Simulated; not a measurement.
Values are calculated unless marked as measured or tabulated.
Species: At21+. Configuration: [Kr] 4d10 4f14 5s2 5p2. Level of theory: non-relativistic Kohn-Sham, LDA (Slater exchange, Perdew-Wang correlation), spin-unpolarised, spherical densities, point nucleus; relativity is left out, which matters for an element this heavy (a radial shooting solver on a logarithmic mesh with Libxc functionals). Some entries of the table are withheld. Estimate them.

orbital  occ.  eigenvalue (eV)  <r^2> (bohr^2)  <1/r> (bohr^-1)
1s          2        -85605.11             (1)            84.40
2s          2        -14969.89        0.006546            19.94
2p          6        -14460.54        0.004815            19.99
3s          2        -3998.120         0.03996            7.791
3p          6        -3752.855         0.03659            7.755
3d         10        -3294.014         0.02790            7.698
4s          2        -1285.459          0.1837            3.484
4p          6        -1175.657          0.1857            3.407
4d         10              (2)             (3)            3.250
4f         14        -692.7603          0.1846            2.992
5s          2        -575.3274          0.7034            1.713
5p          2              (4)          0.7486            1.650
5d          0        -451.9996          0.8527            1.525
6s          0              (5)           1.977            1.027

Answer. 
(1) 1s <r^2> (bohr^2): 0.0004237
(2) 4d eigenvalue (eV): -971.8701
(3) 4d <r^2> (bohr^2): 0.1876
(4) 5p eigenvalue (eV): -531.0345
(5) 6s eigenvalue (eV): -329.4834

Cost: the run behind this took 0.13 s of wall time on one thread (processor not recorded).
